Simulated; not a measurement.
Harmonic frequencies (cm⁻¹) at PBE0-D4/def2-TZVP from the program: 86, 160, 208, 244, 294, 385, 437, 506, 524, 683, 753, 827, 889, 923, 1017, 1019, 1044, 1291, 1440, 1582, 1676, 2245, 3131, 3143, 3224, 3600, 3694.

Each molecule was computed in one conformer, which needn't be the lowest.

Task: Which molecule is it?
A. `C=CN[SiH2]Cl`
B. `C[Si]1(Cl)CN1`
C. `C=C[SiH](N)Cl`
D. `CN(C)[Si]Cl`

Result: C.

Wall times of runs on species here: PBE0-D4/def2-TZVP vibrational analysis (4 runs), 85 s to 3.1 min each. They ran on 4 threads of AMD EPYC 7R43 or Arm Neoverse V1 (where recorded). Some shared hosts; development build.
